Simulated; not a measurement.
These are the eigenvalues of the occupied orbitals of an atom or ion with whole-number occupations (hartree). Calculated with a radial shooting solver on a logarithmic mesh with Libxc functionals: scalar-relativistic Kohn-Sham, LDA (Slater exchange, Perdew-Wang correlation), spin-polarised, spherical densities, finite nucleus; Fermi nuclear charge, rms radius of each element as measured or else 0.836 A^(1/3) + 0.57 fm.

orbital  eigenvalue
1s        -4378.732
2s        -828.6757
2p        -688.0348
3s        -215.8825
3p        -176.9236
3d        -143.5057
4s        -61.13218
4p        -48.38920
4d        -35.71704
4f        -22.36009
5s        -19.54747
5p        -15.50057
5d        -11.23152
6s         -8.46098

Which element is it, and in what charge state? The configuration may be excited. Open shells, if any, are filled with parallel spins first.

Answer. Z = 93, neptunium, charge +13: Np13+ in [Hg]. The list shows which subshells hold electrons but not how many an open one holds; the 1s level, -4378.7 hartree, gives Z - s = 93.6 by -(Z - s)^2/2, which with screening and relativity narrows Z to a few neighbours, and the depths of the outer levels then fix element, charge and occupations together.

Cost: the calculation behind this needed 26 s on one thread (processor not recorded).
